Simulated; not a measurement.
Reaction (formal exchange of groups at the Al–C bond): `C/[C]([AlH2])=C\F` + `F[Si](F)(F)Br` → `F[Si](F)(F)[AlH2]` + `C/C(Br)=C\F`

Gas-phase electronic energies from the program, PBE0-D4/def2-TZVP geometries. CBS: MP2 limit from def2 TZ/QZ plus the TZ coupled-cluster correction, frozen cores. Double bonds are as drawn, so ΔE can hold a change between cis and trans. Functionals use def2-TZVPP. B3LYP here is the variant with VWN-RPA as its local correlation; programs differ in this. For Br outer-core shells are correlated without core-valence functions, which leaves a few kJ/mol of doubt a bond. Scalar relativity is left out up to krypton.

(1) Is it downhill or uphill in electronic energy at CCSD(T)/CBS, and by how much? (Estimate.)

(2) What do these levels give: PBE0-D4, B3LYP-D4, ωB97X-V, SCS-MP2/def2-QZVPP, MP2/CBS(def2), CCSD/CBS(def2)? (Best estimate.)

Largest T1 diagnostic among the species: 0.012.

## Answers

(1) Computed: Uphill: ΔE = +164.1 kJ/mol.

(2) Computed: PBE0-D4 155.2, B3LYP-D4 156.1, ωB97X-V 157.5, SCS-MP2/def2-QZVPP 166.8, MP2/CBS(def2) 174.1, CCSD/CBS(def2) 165.3 kJ/mol.

From PBE to PBE0 (25 % exact exchange), in def2-TZVPP and without D4, ΔE moves by +10.4 kJ/mol. In def2-TZVPP, CCSD(T) changes the Hartree–Fock value by −13.4 kJ/mol (the triples alone add −1.2 kJ/mol) and MP2 changes it by −3.4 kJ/mol.

Wall times of runs on species here (5 to 11 atoms): PBE0-D4/def2-TZVPP single point (4 runs), 2.7 to 4.7 s each; wB97X-V/def2-TZVPP single point (4 runs), 7.5 to 11 s each; PBE0-D4/def2-TZVP relaxation (4 runs), 24 to 68 s each; PBE0-D4/def2-TZVP vibrational analysis (3 runs), 2 to 2.6 min each. They ran on 2 to 4 threads of Arm Neoverse V1 (where recorded). Some hosts were shared, so the times are rough. The program was a development build.
